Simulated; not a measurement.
Reactions of CH₈SSi₂, SMILES `CS[SiH2][SiH3]`.

Computed with an electronic-structure code on PBE0-D4/def2-TZVP structures; ΔE is electronic, products minus reactants. CCSD(T)/CBS adds triple-zeta CCSD(T) − MP2 to the extrapolated MP2 energy (def2 sets, frozen cores). This one scheme is used for every species. DFT in def2-TZVPP. B3LYP here is the variant with VWN-RPA as its local correlation; programs differ in this. Elements past krypton have def2 core potentials. For Ge, I outer-core shells are correlated without core-valence functions, which leaves a few kJ/mol of doubt a bond. Scalar relativity is left out up to krypton. Each species was taken in one conformer, which may not be the lowest.

| reaction | CCSD/CBS(def2) (kcal/mol) | r2SCAN-D4 (kcal/mol) | B3LYP-D4 (kcal/mol) | PBE-D4 (kcal/mol) |
| --- | --- | --- | --- | --- |
| `CS[SiH2][SiH3]` + `O[SiH2][GeH2][SH]` → `CS[SiH2][SiH2]S` + `O[SiH2][GeH3]` | -3.5 | -4.5 | -3.7 | -5.0 |
| `CS[SiH2][SiH3]` + `N=CO` → `N=C(O)[SiH2][SiH3]` + CH₃SH | 16.1 | 16.3 | 15.6 | 15.9 |
| `CS[SiH2][SiH3]` + H₂O → `O[SiH2][SiH3]` + CH₃SH | -4.7 | -4.5 | -5.2 | -2.2 |
| `CS[SiH2][SiH3]` + `C[SiH](N)O` → `N[SiH](O)[SiH2][SiH3]` + `CSC` | 26.2 | 25.5 | 24.7 | 22.4 |
| `CS[SiH2][SiH3]` + `BO` → `BO[SiH2]SC` + SiH₄ | -22.1 | -20.1 | -21.6 | -15.8 |
| `CS[SiH2][SiH3]` + `O=CO` → `O=CO[SiH2][SiH3]` + CH₃SH | -5.2 | -3.6 | -4.8 | -1.3 |
| `CS[SiH2][SiH3]` + `OC(O)I` → `[SiH3][SiH2]I` + `CSC(O)O` | -11.0 | -8.9 | -8.5 | -7.9 |
| `CS[SiH2][SiH3]` + `NN[SiH3]` → `NN([SiH3])[SiH3]` + `CS[SiH3]` | -12.5 | -10.5 | -11.7 | -7.4 |
| `CS[SiH2][SiH3]` → `C[SiH2][SiH2]S` | -12.7 | -12.9 | -12.2 | -12.2 |
| `CS[SiH2][SiH3]` + `C[SiH]([SiH3])BN` → `CS[SiH2][SiH2]N` + `B[SiH](C)[SiH3]` | 25.0 | 26.5 | 26.1 | 27.8 |

(1) Give the CCSD(T)/CBS values in the same order. (An estimate is asked.)

Largest T1 diagnostic: 0.016, for `O=CO`.

Results:

(1) Computed: -4.2, 16.0, -3.8, 26.0, -21.5, -4.7, -10.3, -12.3, -12.6, 25.5 kcal/mol.

Wall times of runs on species here (3 to 15 atoms): PBE-D4/def2-TZVPP single point (27 runs), 0.25 to 7 s each on 2 to 4 threads, plus one NVIDIA H100 GPU for 2 of the runs; PBE0-D4/def2-TZVP vibrational analysis (18 runs), 0.8 s to 3.3 min each on 2 to 4 threads. They ran on various AMD EPYC, Arm Neoverse and Intel Xeon processors (where recorded). Some hosts and some GPUs were shared with other jobs. The program was a development build.
